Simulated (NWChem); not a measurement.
# Setting up C2H6BN (SMILES CC1BN1) in NWChem

The species is C2H6BN (10 atoms), meant as a singlet with charge 0. SMILES: `CC1BN1`. The coordinates come from a PBE0-D4/def2-TZVP relaxation.

```xyz
10

C    -0.8717    0.7154   -0.5848
C    -0.1939   -0.4951    0.0025
B     0.7288   -0.4516    1.2642
N     1.2731   -0.5279    0.0384
H    -0.8476    0.7091   -1.6804
H    -1.9217    0.7464   -0.2810
H    -0.3978    1.6395   -0.2440
H    -0.6611   -1.4388   -0.2878
H     0.9686   -0.3795    2.4214
H     2.0064   -0.5687   -0.6454
```

Settings wanted:

```json
{"task": "gradient", "method": "HF", "basis set": "3-21G", "integral approximation": "none", "reference": "RHF", "SCF convergence threshold": "1e-08", "iteration cap": "80", "module": "scf", "d and f functions": "spherical"}
```

Q: Write the NWChem 7.3.0 input and the command.

A: One that was run (others would do as well):

input.nw:
```
start input
memory stack 880 mb heap 220 mb global 1100 mb
charge 0

geometry units angstrom noautosym nocenter noautoz
C    -0.871700    0.715400   -0.584800
C    -0.193900   -0.495100    0.002500
B     0.728800   -0.451600    1.264200
N     1.273100   -0.527900    0.038400
H    -0.847600    0.709100   -1.680400
H    -1.921700    0.746400   -0.281000
H    -0.397800    1.639500   -0.244000
H    -0.661100   -1.438800   -0.287800
H     0.968600   -0.379500    2.421400
H     2.006400   -0.568700   -0.645400
end

basis "ao basis" spherical bse
* library 3-21G
end

scf
nopen 0
rhf
thresh 1e-08
maxiter 80
end

task scf gradient
```

```bash
$ nwchem input.nw > input.out
```

Calculated total energy: -157.44181 Eh, largest force 2.151 eV/Å. The shape is far from stationary at this level.

Timing: the NWChem run behind this (10 atoms in its input) took 2 s (wall time) on one thread of AMD EPYC 9R45 (Zen 5). The host was shared with other jobs.
